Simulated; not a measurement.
System: ReO$_{2}$Cl, charge 0, multiplicity 3. SMILES: [Cl][Re](=[O])=[O]
Structure (B3LYP-D3(BJ)/def2-TZVP minimum search):
```xyz
4

Re     0.1219    -0.1618     0.1258
O      1.7175    -0.5229    -0.3562
O     -0.6495    -0.8953     1.4583
Cl    -1.0402     1.3813    -1.0734
```
Charge 0, spin multiplicity 3.

Quantity: vertical singlet-triplet gap (E(singlet) - E(triplet); the singlet is one closed-shell determinant, which may describe it poorly; each state is the SCF solution reached for its spin; for the singlet the Hartree-Fock reference is unstable and T1 is 0.035; for the triplet the Hartree-Fock reference is unstable and T1 is 0.034), in kcal/mol. Conventions: valence correlation only, UHF/UKS for unpaired electrons, spin-orbit terms neglected. The frozen core is the preceding noble-gas configuration, with the filled d and f shells of earlier blocks. In def2 rows, elements after Kr have scalar-relativistic effective core potentials. CBS(X,Y): correlation extrapolated as X^-3; Hartree-Fock from the larger set.

```json
[
 {"level": "HF/def2-TZVPPD", "program": "unnamed code", "vertical singlet-triplet gap (kcal/mol)": "14.4"},
 {"level": "SVWN5/def2-TZVPD", "program": "unnamed code", "vertical singlet-triplet gap (kcal/mol)": "-7.7"},
 {"level": "PBE/def2-TZVPD", "program": "unnamed code", "vertical singlet-triplet gap (kcal/mol)": "___"},
 {"level": "B3LYP/def2-TZVPD", "program": "unnamed code", "vertical singlet-triplet gap (kcal/mol)": "___"},
 {"level": "RI-MP2/def2-TZVPPD", "program": "unnamed code", "vertical singlet-triplet gap (kcal/mol)": "-33.1"},
 {"level": "RI-MP2/CBS(def2-TZVPPD,def2-QZVPPD)", "program": "unnamed code", "vertical singlet-triplet gap (kcal/mol)": "-33.2"}
]
```

Task: Complete the blanks.

Result: 
- PBE/def2-TZVPD, vertical singlet-triplet gap (kcal/mol): -4.1
- B3LYP/def2-TZVPD, vertical singlet-triplet gap (kcal/mol): -4.2
